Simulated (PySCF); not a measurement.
A geometry optimisation on Ag(CO)3, `[O+]#[C-]->[Ag](<-[C-]#[O+])<-[C-]#[O+]` [radical].

Computed with PBE0-D3(BJ)/def2-SVP geometry optimisation, gas phase, def2 core potentials past Kr (PySCF 2.14.0). Start geometry: GFN2-xTB. A driver script takes a list of jobs; this job's settings line and coordinates (Å) are shown.

Input:
```
{"job": {"xc": "PBE0", "basis": "def2-SVP", "d3": "d3bj", "grid": 1, "maxiter": 40, "kind": "geom"}, "charge": 0, "multiplicity": 2}
Ag    -0.015840     0.018130    -0.043170
C      2.038750     0.019190    -0.034410
O      3.182460    -0.026500     0.051580
C     -1.055510     1.787110    -0.045350
O     -1.624150     2.781530     0.026330
C     -0.995920    -1.783460    -0.021040
O     -1.529800    -2.796010     0.066060
```

Output:
```
step   0  E = -486.26179197  max force = 0.020430
step   1  E = -486.26230440  max force = 0.002946
step   2  E = -486.26233208  max force = 0.000619
step   3  E = -486.26234291  max force = 0.000978
step   4  E = -486.26236533  max force = 0.001480
step   5  E = -486.26237621  max force = 0.001118
step   6  E = -486.26238383  max force = 0.000621
step   7  E = -486.26238880  max force = 0.000613
step   8  E = -486.26239538  max force = 0.001066
step   9  E = -486.26239958  max force = 0.001171
step  10  E = -486.26240096  max force = 0.000676
step  11  E = -486.26240169  max force = 0.000420
optimisation converged
```

Energies in Eh; «max force» is the largest Cartesian gradient component in Eh/bohr.

How much energy does the optimisation release, in kJ/mol?

E(step 0) − E(last step) = 0.000610 Eh, which is 1.6 kJ/mol.

Give the first gradient maximum in eV/Å.

With 1 Eh/bohr = 51.422 eV/Å, 1.051 eV/Å.

In short: final energy -486.26240 Eh after 11 steps; dipole 0.02 D.

Give the final coordinates.

0.065 Å rms from the input after alignment:
```
atom  x, y, z in Å
Ag1   -0.0218   -0.0170    0.0046
C2     2.0394    0.0260   -0.1302
O3     3.1754    0.0544   -0.2152
C4    -1.0323    1.7847    0.0885
O5    -1.5717    2.7878    0.1225
C6    -1.0246   -1.8161    0.0569
O7    -1.5643   -2.8198    0.0730
```

How long does this job take on Arm Neoverse V1, one thread (shared host)?

About 1.8 min.
Labels such as C1 count atoms from 1, the log's own numbers from 0.

Neither the SCF state along the optimisation nor the shape of the open-shell metal species was proved the lowest: other solutions of the same spin, or a structure of lower symmetry, can lie below.
